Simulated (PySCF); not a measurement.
F₃Zr, doublet, geometry from GFN2-xTB (such geometries of metal compounds can be far from the true shape) (the multiplicity is a formal guess) (core potentials on Zr).

PySCF was given this input:
```python
from pyscf import gto, scf, dft, solvent

mol = gto.M(
    atom='''
Zr    0.000000    0.000000    0.000000
F     1.821412   -0.215123   -0.184716
F    -0.826538   -0.459211    1.582371
F    -0.994874    0.674334   -1.397655
''',
    basis='def2-svp',
    ecp={'Zr': 'def2-svp'},
    charge=0,
    spin=1,
    verbose=4,
)

mf = dft.UKS(mol)
mf.xc = 'm062x'
mf = mf.PCM()
mf.with_solvent.method = 'COSMO'
mf.with_solvent.eps = 2.3741
mf.kernel()
```

**Question.** What does this run give for the <S^2>, dipole moment, total energy?

**Answer.** 
```yaml
"<S^2>": 0.751
dipole_moment: 0.00 D
total_energy: -346.3523 Eh
```

These values belong to the state on which the SCF converged, which isn't shown to be the lowest.

**Question.** Roughly what does it cost on one core?

**Answer.** around 16 core-seconds (rough).
